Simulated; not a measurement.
Ds I, 110 electrons, occupied as [Rn] 5f14 6d9 7s1 (a chosen configuration; the ground configuration is not known). Method: scalar-relativistic Kohn-Sham, LDA (Slater exchange, Perdew-Wang correlation), spin-polarised, spherical densities, point nucleus; open shells are filled with parallel spins first (spin-orbit coupling, left out, can overturn this in heavy ions); hard spherical wall at 5 bohr; computed with a radial shooting solver on a logarithmic mesh with Libxc functionals.

Normalised radial functions P(r) = r R(r), r in bohr:

r	5f up	7s up	7s down
0.001488	0.0000	0.0576	0.0574
0.00231	0.0000	0.0646	0.0644
0.003587	0.0000	0.0655	0.0652
0.005614	0.0001	0.0531	0.0528
0.008716	0.0003	0.0204	0.0203
0.01364	0.0015	-0.0343	-0.0341
0.02118	0.0068	-0.0859	-0.0855
0.03289	0.0279	-0.0773	-0.0770
0.05148	0.1013	0.0362	0.0361
0.07993	0.2890	0.1300	0.1295
0.1241	0.5945	-0.0205	-0.0204
0.1943	0.7015	-0.1708	-0.1701
0.3016	0.0678	0.1367	0.1362
0.4721	-0.9974	0.1288	0.1281
0.733	-1.2321	-0.3497	-0.3481
1.138	-0.6544	-0.0184	-0.0162
1.781	-0.1654	0.6603	0.6581
2.766	-0.0194	0.6622	0.6616
4.329	-0.0007	0.1814	0.1858

5f up: eigenvalue -53.565 eV, 1 radial node at r = 0.310 bohr, <r> = 0.753 bohr, 90 % of the charge inside 1.14 bohr. 7s up: eigenvalue -6.864 eV, 6 radial nodes at r = 0.0105, 0.0460, 0.120, 0.259, 0.527, 1.15 bohr, <r> = 2.43 bohr, 90 % of the charge inside 3.44 bohr. 7s down (empty): eigenvalue -5.938 eV, 6 radial nodes at r = 0.0105, 0.0460, 0.120, 0.259, 0.527, 1.15 bohr, <r> = 2.44 bohr, 90 % of the charge inside 3.46 bohr.

Cost: the calculation behind this took 0.39 s of wall time on one thread (processor not recorded).
